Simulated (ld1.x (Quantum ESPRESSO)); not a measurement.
**Building the RRKJ potential for europium (LDA (PZ), scalar-relativistic).**

ld1.x (Quantum ESPRESSO) 7.5 input, shortened:

```
&input
   title='Eu', zed=63., rel=1, dft='PZ', iswitch=3,
   config='[Xe] 4f6 5d1 6s2 6p0'
 /
 &inputp
   pseudotype=2, tm=.false., lloc=0,
   nlcc=.true., rcore=0.90
 /
4
6P  2  1   0.00   0.00  4.20  4.20  0.0
5D  3  2   1.00   0.00  2.10  2.10  0.0
4F  4  3   6.00   0.00  1.50  1.50  0.0
6S  1  0   2.00   0.00  3.50  3.50  0.0
 &test
   configts(1)='4f6 5d1 6s2 6p0'
 /
```

All-electron outer shells of the reference configuration (LDA (PZ), scalar-relativistic, ld1.x):

| shell | level (eV) | outermost node (bohr) | outermost maximum (bohr) |
| --- | --- | --- | --- |
| 5s | -48.35 | 0.67 | 1.21 |
| 5p | -26.73 | 0.72 | 1.38 |
| 4f | -8.57 | – | 0.58 |
| 6s | -4.21 | 1.63 | 3.38 |
| 5d | -2.79 | 0.81 | 2.00 |
| 6p | -1.40 | 1.96 | 4.63 |

**Question.** Is a potential produced?

**Answer.** No. ld1.x (Quantum ESPRESSO) 7.5 stopped with "compute_phi: phi has nodes before r_c": the RRKJ expansion in Bessel functions gave a pseudo-wave with a node inside its radius. Before that it printed "This function has    1 nodes for 0 < r <    4.187".

Run time: the run behind this lasted 0.1 s of wall time on one thread (processor not recorded).
